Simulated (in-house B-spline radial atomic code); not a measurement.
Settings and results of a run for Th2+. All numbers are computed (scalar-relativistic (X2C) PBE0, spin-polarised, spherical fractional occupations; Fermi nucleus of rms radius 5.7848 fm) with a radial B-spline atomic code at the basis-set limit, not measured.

Command:
```bash
python run_scf.py task.json out
```
Settings (nuclear radius in fm, mass in u):
```
Z                90
configuration    [Rn] 5f1 6d1
hamiltonian      x2c
method           pbe0
spin_polarised   True
nucleus          fermi
rms_radius       5.7848
atomic_mass      232.03805
speed_of_light   137.035999084
```

Output (hartree, bohr):
```
 radial grid: 80 intervals, B-splines of order 8, outer radius 60 bohr

 iter        energy (Eh)    residual
    1      -26450.430036    1.29e+00
    2      -26453.811554    1.91e-01
    3      -26454.696989    4.71e-02
    4      -26454.777365    1.75e-02
    5      -26454.783352    6.67e-03
    6      -26454.785066    1.57e-03
    7      -26454.785142    4.78e-04
    8      -26454.785152    5.07e-05
    9      -26454.785152    5.81e-06
   10      -26454.785152    4.15e-07

 total energy                    -26454.78515
 kinetic                           32036.9219
 electron-nucleus                 -67932.1871
 Hartree                            9906.1062
 exact exchange                     -114.5885
 exchange-correlation               -351.0377

 orbital      occ     eigenvalue          <r>       <r^2>       <1/r>       r_max
 1s up      1.000     -4030.3940    0.0131736 0.000249844     135.387    0.007385
 1s down    1.000     -4030.3942    0.0131736 0.000249844     135.387    0.007385
 2s up      1.000      -749.0483    0.0582222  0.00408906     32.2919     0.04973
 2s down    1.000      -749.0476    0.0582221  0.00408905      32.292     0.04973
 2p up      3.000      -631.8496    0.0540558  0.00359785     24.0514     0.04159
 2p down    3.000      -631.8491    0.0540557  0.00359784     24.0514     0.04159
 3s up      1.000      -188.7826      0.15204   0.0266136     11.4318      0.1414
 3s down    1.000      -188.7796     0.152039   0.0266132      11.432      0.1414
 3p up      3.000      -155.7686     0.155291   0.0281017     9.28349      0.1428
 3p down    3.000      -155.7654      0.15529   0.0281012     9.28359      0.1428
 3d up      5.000      -124.0082     0.142153   0.0236362     8.42717       0.117
 3d down    5.000      -124.0050     0.142151   0.0236356     8.42725       0.117
 4s up      1.000       -48.1266      0.33164    0.124278     4.79191      0.3156
 4s down    1.000       -48.1242     0.331646    0.124281     4.79173      0.3156
 4p up      3.000       -37.2146     0.354765    0.143093      4.0332      0.3347
 4p down    3.000       -37.2126     0.354768    0.143094     4.03308      0.3347
 4d up      5.000       -25.2588      0.37046    0.158076     3.58399      0.3395
 4d down    5.000       -25.2563     0.370458    0.158071     3.58391      0.3395
 5s up      1.000       -10.9858     0.700065    0.547733     2.06494       0.662
 5s down    1.000       -10.9740     0.699728    0.547197     2.06627      0.6619
 5p up      3.000        -7.6188     0.784134    0.690021     1.73936      0.7316
 5p down    3.000        -7.6029     0.783611    0.689077     1.74078      0.7313
 4f up      7.000       -12.7206     0.370359    0.161061       3.219      0.2967
 4f down    7.000       -12.7166     0.370355    0.161049     3.21892      0.2967
 5d up      5.000        -3.8036     0.933657    0.990726     1.41458      0.8363
 5d down    5.000        -3.7804     0.932422    0.987903     1.41654      0.8357
 6s up      1.000        -2.1687      1.56238     2.72512    0.854476        1.43
 6s down    1.000        -2.1378      1.55781     2.70853    0.857169       1.428
 6p up      3.000        -1.3396      1.89126     4.01005    0.681895       1.693
 6p down    3.000        -1.3017      1.88471     3.98293     0.68473       1.688
 5f up      1.000        -0.4614      1.71771     3.70636    0.788763       1.188
 6d up      1.000        -0.4980      2.89439     9.57023    0.436238       2.422
```


Caution: exact exchange at fractional occupations of open shells leaves self-interaction of up to several eV.

One-electron X2C: radii and densities carry no picture-change correction, so inner-shell <1/r> comes out high (for 1s by about 2 % at Z = 33, 5 % at 54, 10 % at 75, 30 % at 118) and <r> low.

Time and hardware: the calculation behind this needed 0.32 s (wall time) on one thread (processor not recorded).
